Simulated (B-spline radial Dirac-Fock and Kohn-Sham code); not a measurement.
## Core-level shifts of rutherfordium with charge state

Level of theory: Dirac-Fock (average of configuration) total-energy differences with a finite nucleus, the Breit interaction including its frequency dependence, and self-energy and vacuum-polarisation corrections; a radial B-spline solver. Each ion is free and in its tabulated ground configuration. Correlation and solid-state effects are left out.

Reference: Rf²⁹⁺, [Xe] 4f14 5d7, with K (1s) 157647.7 eV, L1 (2s) 31825.8 eV, M1 (3s) 9036.6 eV, M2 (3p1/2) 8576.3 eV, N3 (4p3/2) 2394.9 eV, Kα1 (K-L3) 133927.2 eV, Kβ1 (K-M3) 150774.1 eV, Lℓ (L3-M1) 14683.8 eV. Shifts from it, in eV (a dash: the subshell is empty, belongs to an open shell averaged over j, or its hole state is left out as unreliable):

| ion | configuration | K (1s) | L1 (2s) | M1 (3s) | M2 (3p1/2) | N3 (4p3/2) | Kα1 | Kβ1 | Lℓ |
| --- | --- | --- | --- | --- | --- | --- | --- | --- | --- |
| Rf³⁰⁺ | [Xe] 4f14 5d6 | +49.8 | +49.6 | +47.6 | +47.8 | +44.4 | +0.20 | +2.42 | +1.93 |
| Rf³¹⁺ | [Xe] 4f14 5d5 | +100.3 | +100.0 | +95.9 | +96.3 | +89.3 | +0.43 | +4.96 | +3.95 |
| Rf³²⁺ | [Xe] 4f14 5d4 | +151.6 | +151.2 | +144.9 | +145.5 | +134.7 | +0.67 | +7.61 | +6.05 |
| Rf³³⁺ | [Xe] 4f14 5d3 | +203.7 | +203.1 | +194.5 | +195.3 | +180.6 | +0.93 | +10.39 | +8.23 |
| Rf³⁴⁺ | [Xe] 4f14 5d2 | +256.5 | +255.7 | +244.8 | +245.8 | +227.1 | +1.21 | +13.28 | +10.51 |
| Rf³⁵⁺ | [Xe] 4f14 5d1 | +310.1 | +309.1 | +295.7 | +297.0 | +274.1 | +1.52 | +16.29 | +12.87 |
| Rf⁵⁸⁺ | [Kr] 4d10 | +2317.9 | +2311.1 | +2254.0 | +2261.4 | +1886.6 | +7.09 | +88.50 | +56.78 |
| Rf⁵⁹⁺ | [Kr] 4d9 | +2438.9 | +2430.3 | +2361.3 | +2369.8 | +1968.4 | +9.36 | +104.07 | +68.21 |
| Rf⁶⁰⁺ | [Kr] 4d8 | +2561.1 | +2550.6 | +2469.5 | +2479.2 | +2050.8 | +11.70 | +120.01 | +79.90 |
| Rf⁶¹⁺ | [Kr] 4d7 | +2684.6 | +2672.1 | +2578.6 | +2589.4 | +2133.7 | +14.12 | +136.33 | +91.85 |

Over this range K (1s) moves by +2684.6 eV and Kα1 by +14.1 eV: a line is a difference of two levels that shift in the same direction.

Values without a named source are computed, but for edge energies of neutral atoms, which are taken from tables.
